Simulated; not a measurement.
Results of a calculation; reference values are marked as such.
All-electron atom: Sc I in [Ar] 3d1 4s2.

Code: a radial shooting solver on a logarithmic mesh with Libxc functionals. Model: non-relativistic Kohn-Sham, PBE, spin-polarised, spherical densities, point nucleus; open shells are filled with parallel spins first.

Energy parts (eV):
| part | energy |
|---|---|
| total | -20691.290 |
| kinetic | 20671.588 |
| electron-nucleus | -48984.350 |
| Hartree | 8673.559 |
| exchange-correlation | -1052.088 |

Orbitals (lengths in bohr, moments of r in powers of bohr; <r^-3> diverges for s and p1/2):
| orbital | occ. | eigenvalue (eV) | <r^-3> | <r^2> |
|---|---|---|---|---|
| 1s up | 1 | -4370.714 | - | 0.007271 |
| 1s down | 1 | -4370.720 | - | 0.007271 |
| 2s up | 1 | -469.5641 | - | 0.1417 |
| 2s down | 1 | -469.3495 | - | 0.1416 |
| 2p up | 3 | -387.7136 | 218.3 | 0.1176 |
| 2p down | 3 | -387.5490 | 218.5 | 0.1175 |
| 3s up | 1 | -54.7399 | - | 1.350 |
| 3s down | 1 | -53.9506 | - | 1.350 |
| 3p up | 3 | -33.9234 | 24.09 | 1.615 |
| 3p down | 3 | -33.1336 | 24.09 | 1.617 |
| 3d up | 1 | -3.6515 | 1.410 | 4.513 |
| 3d down | 0 | -2.9739 | 1.360 | 5.008 |
| 4s up | 1 | -4.2652 | - | 15.81 |
| 4s down | 1 | -4.0034 | - | 16.54 |

The highest occupied level is 3d up at -3.651 eV. The spin density at the nucleus is -0.0109 e/bohr^3 (1s 0.0032, 2s -0.1667, 3s -0.0172, 4s 0.1697), a Fermi contact field of -0.573 T. Virial ratio -V/T = 2.00095. Spin moment in Bohr magnetons: 1. The density falls to 0.001 e/bohr^3 at r = 4.97 bohr. For comparison, the ionisation energy in NIST's Atomic Spectra Database is 6.561 eV (measured). In exact Kohn-Sham theory the highest level is minus the ionisation energy, but local and semilocal functionals leave it too shallow, through self-interaction and a potential that decays too fast; potentials with the right tail come closer.

The calculation behind this took 0.14 s on one thread (processor not recorded).
